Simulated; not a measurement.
Two members of one family (Series CuX(AsH3)), computed with an electronic-structure code in the gas phase. The two geometries come from different levels. Binding counts from free atoms in the multiplicity of their measured ground term, without zero-point energy. Names give formal oxidation states. A dash marks a value that wasn't run or was left out as unsound. The structures are stationary points that may keep the symmetry of their start.

First: Cu(AsH3)(CN) (singlet, charge 0, B3LYP-D4/def2-SVP geometry).

```xyz
7

Cu    0.7383   -0.5188    0.2939
As   -1.0975    0.7348   -0.3944
H    -2.0703    1.2870    0.6245
H    -2.1138    0.1241   -1.3341
H    -0.8610    2.0182   -1.1607
C     2.2357   -1.5133    0.8228
N     3.1685   -2.1319    1.1482
```

```csv
level,HOMO (eV),LUMO (eV),gap (eV),vertical IE (eV),vertical triplet (eV),binding per atom (eV)
PBE-D4/def2-SVP,-5.87,-1.87,4.00,–,–,3.48
PBE-D4/def2-TZVP,-6.21,-2.11,4.10,9.50,4.65,3.41
r2SCAN-D4/def2-TZVP,-6.32,-1.93,4.39,9.49,4.53,3.30
B3LYP-D4/6-31G,-6.34,-1.41,4.94,–,–,3.24
PBE0-D4/def2-TZVP,-7.65,-1.27,6.38,9.68,4.71,3.26
```

Metal–donor distances: 1 × As 2.33 Å, 1 × C 1.87 Å.

Second: Cu(AsH3)(OH) (singlet, charge 0, PBE-D4/def2-TZVP geometry).

Cartesian coordinates in Å:
```
Cu -0.2744 -0.5052 0.8726
As 0.4591 0.4848 -1.0020
H 0.4939 2.0029 -1.1123
H -0.2228 0.2298 -2.3414
H 1.8836 0.2378 -1.4788
O -0.7347 -1.3704 2.3705
H -1.6048 -1.0797 2.6915
```

Q: Estimate the same table for the second.

A: 
| level | HOMO (eV) | LUMO (eV) | gap (eV) | vertical IE (eV) | vertical triplet (eV) | binding per atom (eV) |
| --- | --- | --- | --- | --- | --- | --- |
| PBE-D4/def2-SVP | -4.21 | -1.18 | 3.03 | – | – | 2.76 |
| PBE-D4/def2-TZVP | -4.80 | -1.47 | 3.33 | 8.36 | 4.06 | 2.73 |
| r2SCAN-D4/def2-TZVP | -4.99 | -1.29 | 3.70 | 8.27 | 4.11 | 2.71 |
| B3LYP-D4/6-31G | -5.38 | -0.80 | 4.58 | – | – | 2.66 |
| PBE0-D4/def2-TZVP | -6.18 | -0.67 | 5.50 | 8.31 | 4.21 | 2.61 |

Metal–donor distances: 1 × As 2.24 Å, 1 × O 1.79 Å.

Wall times with 7 atoms in the input: PBE-D4/def2-SVP single point (2 runs), 0.8 to 0.9 s each; B3LYP-D4/6-31G single point (2 runs), 1.1 to 1.2 s each; PBE-D4/def2-TZVP single point (6 runs), 1.6 to 8.5 s each; PBE-D4/def2-TZVP relaxation, 8 s; PBE0-D4/def2-TZVP single point (6 runs), 2 to 17 s each; r2SCAN-D4/def2-TZVP single point (6 runs), 2.8 to 22 s each; B3LYP-D4/def2-SVP relaxation, 9 s. They ran on 4 threads of Arm Neoverse V2. Each time covers all that its run computed. The hosts were shared, so the times are rough. The program was a development build.
